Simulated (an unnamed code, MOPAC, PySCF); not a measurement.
Al12C, neutral singlet in the gas phase. The multiplicity was assumed; other spin states weren't computed.

Cartesian coordinates (Å):
```xyz
13

C      0.0001    -0.0002     0.0000
Al    -1.2109     1.9471     1.0961
Al     0.7970     2.3312    -0.6249
Al    -0.7970    -2.3307     0.6246
Al     1.5394    -1.3661     1.4916
Al    -1.5391     1.3658    -1.4914
Al     1.2834     1.2782     1.7828
Al    -0.7521    -0.3377     2.4036
Al     1.2111    -1.9472    -1.0960
Al    -1.2832    -1.2780    -1.7826
Al     0.7524     0.3376    -2.4040
Al     2.4963     0.2834    -0.3802
Al    -2.4971    -0.2833     0.3804
```
Charge 0, multiplicity 1.

All levels are single points at this geometry (B3LYP-D3(BJ)/def2-SVP); Pople sets use spherical d functions. Orbital energies aren't observables, and empty levels follow the basis.

PM6 in MOPAC gives HOMO (eV) = -6.86.

Estimate the HOMO (eV) from each of these levels: CAM-B3LYP-D3(BJ)/def2-SVPD in the unnamed code; PBE-D3(BJ)/def2-SVPD in the unnamed code; PBE0-D3(BJ)/def2-SVPD in the unnamed code; B3LYP/6-31G* in PySCF; PBE/6-31G* in PySCF; AM1 in MOPAC; PM3 in MOPAC; PM7 in MOPAC.


```tsv
level	HOMO (eV)
CAM-B3LYP-D3(BJ)/def2-SVPD in the unnamed code	-6.16
PBE-D3(BJ)/def2-SVPD in the unnamed code	-5.00
PBE0-D3(BJ)/def2-SVPD in the unnamed code	-5.49
B3LYP/6-31G* in PySCF	-5.39
PBE/6-31G* in PySCF	-5.03
AM1 in MOPAC	-7.83
PM3 in MOPAC	-10.37
PM7 in MOPAC	-9.04
```
